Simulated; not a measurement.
Consider the formal exchange of groups at a B–C bond: `C=CCB(Cl)Cl` + `OI` → `ClB(Cl)I` + `C=CCO`.

Gas-phase electronic energies from the program, PBE0-D4/def2-TZVP geometries. CCSD(T)/CBS is the MP2 limit (def2-TZVPP, def2-QZVPP) plus CCSD(T) − MP2 in def2-TZVPP, frozen cores. DFT in def2-TZVPP. def2 core potentials past Kr. For I outer-core shells are correlated without core-valence functions, which leaves a few kJ/mol of doubt a bond. Each species was taken in one conformer, which may not be the lowest.

```json
{"species": "`C=CCB(Cl)Cl`", "RPA@PBE/def2-TZVPP energy (Eh)": "-1061.88289"}
{"species": "`OI`", "RPA@PBE/def2-TZVPP energy (Eh)": "-373.06600"}
{"species": "`ClB(Cl)I`", "RPA@PBE/def2-TZVPP energy (Eh)": "-1241.81999"}
{"species": "`C=CCO`", "RPA@PBE/def2-TZVPP energy (Eh)": "-193.16673"}
```

Task: Work out ΔE.

Result: ΔE = (-1241.81999) + (-193.16673) − (-1061.88289) − (-373.06600) = -0.03783 Eh = -99.3 kJ/mol. CCSD(T)/CBS gives -103.3 kJ/mol.

Largest T1 diagnostic among the species: 0.011.

Leaving LDA and LC-ωPBE aside and taking each functional with its dispersion term where it has one, the values, not all of them listed here, spread over 28.4 kJ/mol, from PBE-QIDH to B97M-V. LDA lies −9.2 kJ/mol from PBE without D4. From BLYP to BHLYP (50 % exact exchange), in def2-TZVPP and without D4, ΔE moves by −16.0 kJ/mol.

Wall times of runs on species here (3 to 11 atoms): LC-wPBE/def2-TZVPP single point (2 runs), 0.55 to 1.4 s each on 4 threads; PBE0-D4/def2-TZVP vibrational analysis (4 runs), 5 s to 3.8 min each on 2 to 4 threads. They ran on Arm Neoverse V1 or Arm Neoverse V2 (where recorded). Some hosts were shared with other jobs. The program was a development build.
